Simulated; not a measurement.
## Redistribution: CH2BrCl + C2ClF5 → CH2Cl2 + C2BrF5

Gas-phase species: CH2BrCl (bromochloromethane) `ClCBr`, singlet; C2ClF5 (chloropentafluoroethane) `FC(F)(F)C(F)(F)Cl`, singlet; CH2Cl2 (dichloromethane) `ClCCl`, singlet; C2BrF5 `FC(F)(F)C(F)(F)Br`, singlet. The partners trade Br for Cl; both sit on C, so the bond types are kept.

Shapes, held fixed at every level: PBE0-D4/def2-TZVP. Programs: an electronic-structure code. The zero-point and thermal change to 298 K, harmonic and unscaled (PBE0-D4/def2-TZVP), is +0.2 kJ/mol.

**Question.** Estimate the reaction enthalpy at 298 K.

**Answer.** From tabulated heats of formation (Active Thermochemical Tables, CRC Handbook of Chemistry and Physics), ΔH(298 K) = +4.4 kJ/mol. Nearest: B3LYP-D4/def2-TZVPP (+2.5); farthest: MP2/def2-TZVPP (+5.3). 8 of 8 levels lie within 10 kJ/mol. The heats of C2ClF5 (chloropentafluoroethane), C2BrF5 (bromopentafluoroethane) come from older tables and can be uncertain by 10 kJ/mol or more. Relativity is left out for Br. Outer-core shells of Br are correlated, in sets that cover them unevenly. Core time is wall time times threads, on shared x86 and Arm servers, and rough.

```
                level                    kind  ΔH (kJ/mol)  computed − measured core time (all species)
 r2SCAN-D4/def2-TZVPP                meta-GGA         +7.7                 +3.2                    54 s
  B3LYP-D4/def2-TZVPP           global hybrid         +6.9                 +2.5                    54 s
  BHLYP-D4/def2-TZVPP           global hybrid         +8.7                 +4.3                    37 s
   PBE0-D4/def2-TZVPP           global hybrid         +8.1                 +3.7                    39 s
r2SCAN0-D4/def2-TZVPP           global hybrid         +8.9                 +4.5                    58 s
   wB97X-V/def2-TZVPP  range-separated hybrid         +8.4                 +4.0                    80 s
    B2PLYP/def2-TZVPP           double hybrid         +8.7                 +4.3                    63 s
       MP2/def2-TZVPP     perturbation theory         +9.7                 +5.3                       –
```

Time and hardware: 36 timed runs behind this (inputs of 5 to 8 atoms) took 1 s to 2 min of wall time each (median 7 s), on 2 to 4 threads of various AMD EPYC and Arm Neoverse processors, plus one NVIDIA H100 GPU for 3 of the runs. For example: BHLYP-D4/def2-TZVPP single point (4 runs), 1 to 7 s each on 2 to 4 threads; PBE0-D4/def2-TZVP vibrational analysis (4 runs), 12 s to 2 min each on 2 to 4 threads, plus one NVIDIA H100 GPU for 2 of the runs. The times give a sense of scale, and aren't a controlled comparison. The hosts and some GPUs were shared, so the times are rough. The program was a development build.
